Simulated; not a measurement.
The silicon ion Si+, configuration [He] 2s2 2p4 3s2 3p1 4p2 (not the ground configuration). Calculated with a radial shooting solver on a logarithmic mesh with Libxc functionals: scalar-relativistic Kohn-Sham, SCAN, spin-polarised, spherical densities, finite nucleus; open shells are filled with parallel spins first; meta-GGA in the generalised Kohn-Sham scheme; Fermi nuclear charge, rms radius 3.1224 fm.

Normalised radial functions P(r) = r R(r), r in bohr:

| r | 2p down | 3s up | 4p up |
|---|---|---|---|
| 0.0118 | 0.0123 | 0.1061 | 0.0018 |
| 0.01537 | 0.0202 | 0.1310 | 0.0029 |
| 0.02001 | 0.0331 | 0.1589 | 0.0047 |
| 0.02606 | 0.0537 | 0.1885 | 0.0077 |
| 0.03393 | 0.0860 | 0.2167 | 0.0123 |
| 0.04418 | 0.1358 | 0.2384 | 0.0194 |
| 0.05753 | 0.2102 | 0.2456 | 0.0300 |
| 0.07491 | 0.3174 | 0.2282 | 0.0451 |
| 0.09754 | 0.4641 | 0.1746 | 0.0656 |
| 0.127 | 0.6516 | 0.0762 | 0.0912 |
| 0.1654 | 0.8709 | -0.0671 | 0.1199 |
| 0.2153 | 1.0973 | -0.2356 | 0.1456 |
| 0.2804 | 1.2827 | -0.3854 | 0.1580 |
| 0.3651 | 1.3670 | -0.4486 | 0.1434 |
| 0.4754 | 1.2992 | -0.3589 | 0.0883 |
| 0.6191 | 1.0702 | -0.0925 | -0.0096 |
| 0.8061 | 0.7385 | 0.2968 | -0.1333 |
| 1.058 | 0.3999 | 0.6864 | -0.2432 |
| 1.378 | 0.1683 | 0.8784 | -0.2668 |
| 1.794 | 0.0521 | 0.7950 | -0.1585 |
| 2.336 | 0.0103 | 0.5148 | 0.0757 |
| 3.042 | 0.0012 | 0.2307 | 0.3532 |
| 3.961 | 0.0001 | 0.0734 | 0.5318 |
| 5.158 | 0.0000 | 0.0156 | 0.4984 |
| 6.716 | 0.0000 | 0.0017 | 0.3042 |
| 8.745 | 0.0000 | 0.0001 | 0.1147 |
| 11.39 | 0.0000 | 0.0000 | 0.0249 |
| 14.83 | 0.0000 | 0.0000 | 0.0029 |

2p down: eigenvalue -155.75 eV, 0 radial nodes, <r> = 0.499 bohr, 90 % of the charge inside 0.825 bohr. 3s up: eigenvalue -37.398 eV, 2 radial nodes at r = 0.147, 0.663 bohr, <r> = 1.64 bohr, 90 % of the charge inside 2.41 bohr. 4p up: eigenvalue -7.283 eV, 2 radial nodes at r = 0.605, 2.17 bohr, <r> = 4.70 bohr, 90 % of the charge inside 6.69 bohr.

Empty levels of this run are not shown, since the potential may be unsettled where no density lies.

The run behind this needed 0.52 s of wall time on one thread (processor not recorded).
